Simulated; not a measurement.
Results of a calculation; reference values are marked as such.
Fr LXXVIII, configuration [Ne]. Code: a radial shooting solver on a logarithmic mesh with Libxc functionals. Model: scalar-relativistic Kohn-Sham, LDA (Slater exchange, VWN5 correlation), spin-polarised, spherical densities, finite nucleus; Fermi nuclear charge, rms radius 5.6951 fm.

Normalised radial functions P(r) = r R(r), r in bohr:

r,1s,2s,2p
0.00134,3.2129,1.2278,0.0526
0.001624,3.6381,1.3829,0.0717
0.001952,4.0780,1.5400,0.0964
0.002346,4.5448,1.7019,0.1296
0.002842,5.0512,1.8699,0.1761
0.003417,5.5419,2.0219,0.2358
0.00414,6.0396,2.1589,0.3187
0.004976,6.4777,2.2539,0.4237
0.005981,6.8468,2.2944,0.5603
0.007247,7.1199,2.2538,0.7447
0.008711,7.2338,2.1086,0.9694
0.01056,7.1571,1.8168,1.2619
0.01269,6.8653,1.3784,1.6023
0.01525,6.3464,0.7704,2.0007
0.01848,5.5755,-0.0406,2.4677
0.02221,4.6624,-0.9545,2.9410
0.02691,3.6109,-1.9771,3.4186
0.03235,2.6105,-2.9148,3.8027
0.03889,1.7186,-3.6766,4.0452
0.04712,0.9853,-4.1383,4.0744
0.05664,0.5033,-4.1615,3.8402
0.06862,0.2098,-3.7325,3.3218
0.08249,0.0742,-2.9834,2.6260
0.09915,0.0207,-2.0876,1.8536
0.1201,0.0040,-1.2198,1.1140
0.1444,0.0006,-0.6051,0.5779
0.175,0.0001,-0.2310,0.2355
0.2103,0.0000,-0.0705,0.0780

1s: eigenvalue -108909 eV, 0 radial nodes, <r> = 0.0148 bohr, 90 % of the charge inside 0.0272 bohr. 2s: eigenvalue -25760 eV, 1 radial node at r = 0.0183 bohr, <r> = 0.0614 bohr, 90 % of the charge inside 0.0954 bohr. 2p: eigenvalue -22957 eV, 0 radial nodes, <r> = 0.0561 bohr, 90 % of the charge inside 0.0914 bohr.

The calculation behind this took 0.08 s (wall time) on one thread (processor not recorded).
